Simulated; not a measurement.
`[AlH2][NH][AlH2]` + `CBO` → `OB[CH2][AlH2]` + `[NH2][AlH2]`  (formal exchange of groups at the Al–N bond)

Computed with an electronic-structure code on PBE0-D4/def2-TZVP structures; ΔE is electronic, products minus reactants. CCSD(T)/CBS adds triple-zeta CCSD(T) − MP2 to the extrapolated MP2 energy (def2 sets, frozen cores). This one scheme is used for every species. Functionals use def2-TZVPP. Each species was taken in one conformer, which may not be the lowest.

```csv
level,ΔE (kcal/mol)
CAM-B3LYP-D4,19.6
CCSD/def2-SVP,21.3
```

(1) What does CCSD(T)/CBS give? (Estimate.)

Largest T1 diagnostic among the species: 0.012.

Results:

(1) The calculation gave: +19.2 kcal/mol. The listed levels differ from it by 0.4, 2.1 kcal/mol.

In def2-TZVPP, CCSD(T) changes the Hartree–Fock value by −1.6 kcal/mol (the triples alone add −0.2 kcal/mol) and MP2 changes it by −1.5 kcal/mol. Leaving LDA and LC-ωPBE aside and taking each functional with its dispersion term where it has one, the values, not all of them listed here, spread over 3.1 kcal/mol, from revPBE-D4 to BHLYP-D4. From BLYP to BHLYP (50 % exact exchange), in def2-TZVPP and without D4, ΔE moves by +1.0 kcal/mol.

CCSD(T)/CBS has its own doubt, a few kJ/mol and more with outer-core shells, so smaller differences from it don't rank the levels.

Wall-clock times of runs on species here (6 to 10 atoms): CCSD(T)/def2-SVP single point (4 runs), 0.87 to 3.7 s each; PBE0-D4/def2-TZVP vibrational analysis (4 runs), 39 s to 2.6 min each. They ran on 2 threads of Arm Neoverse V1 or Intel Xeon at 2.8 GHz (where recorded). Some hosts were shared with other jobs. The program was a development build.
